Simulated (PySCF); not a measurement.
Al(NCMe)F3, C₂H₃AlF₃N.
Structure used (PBE0-D3(BJ)/def2-SVP), in Å, numbered top down from 1:
```xyz
10
C2H3AlF3N angstrom
Al     0.0259   -0.0056   -2.3658
N      0.0336   -0.0028   -0.3732
C      0.0174   -0.0072    0.7761
C     -0.0023   -0.0102    2.2195
H     -1.0421   -0.0644    2.5729
H      0.4641    0.9114    2.5961
H      0.5571   -0.8791    2.5946
F      1.6593   -0.0075   -2.6851
F     -0.7935    1.4120   -2.6684
F     -0.7948   -1.4234   -2.6622
```

The closed-shell ground state was solved at several levels (PySCF, density fitting, gas phase, non-relativistic).

```tsv
level	basis functions	total energy (Eh)	HOMO (eV)	LUMO (eV)	gap (eV)	dipole (D)
B3LYP/def2-SVPD	177	-674.6313	-9.88	-1.76	8.12	9.92
PBE/pcSseg-1 (pcSseg-2 on Al)	160	-674.3913	-7.73	-2.44	5.29	9.66
PBE0/pcSseg-1 (pcSseg-2 on Al)	160	-674.4141	-9.84	-1.39	8.45	9.90
```

Problem. What might B3LYP/pcSseg-1 (pcSseg-2 on Al) (160 basis functions) give for the same quantities?

Solution. Total energy -675.0068 Eh, HOMO -9.49 eV, LUMO -1.65 eV, gap 7.84 eV, dipole 9.84 D.

Problem. Over all these levels, which gives the widest orbital gap and which the narrowest?

Solution. PBE0/pcSseg-1 (pcSseg-2 on Al) (global hybrid, 25 % exact exchange) has the widest, 8.45 eV, and PBE/pcSseg-1 (pcSseg-2 on Al) (GGA) the narrowest, 5.29 eV. The two share the basis. From the narrowest to the widest the HOMO moves by -2.11 eV and the LUMO by +1.05 eV.

Problem. In the pcSseg-1 (pcSseg-2 on Al) basis, how does the gap go with the fixed share of exact exchange?

Solution. PBE (0 %) 5.29 eV; B3LYP (20 %) 7.84 eV; PBE0 (25 %) 8.45 eV. Each rise in the share widens the gap here.

Problem. How far do the dipole and the HOMO energy spread over the levels?

Solution. The dipole runs from 9.66 to 9.92 D (mean 9.83 D) and the HOMO from -9.88 to -7.73 eV.

Wall times with 10 atoms in the input: B3LYP/pcSseg-1 Al:pcSseg-2 NMR shielding, 26 s; PBE/pcSseg-1 Al:pcSseg-2 NMR shielding, 27 s; PBE0/pcSseg-1 Al:pcSseg-2 NMR shielding, 37 s; TDDFT B3LYP/def2-SVPD, 45 s. They ran on one thread of Intel Xeon at 2.7 GHz. This isn't a like-for-like benchmark. The hosts were shared, so the times are rough.
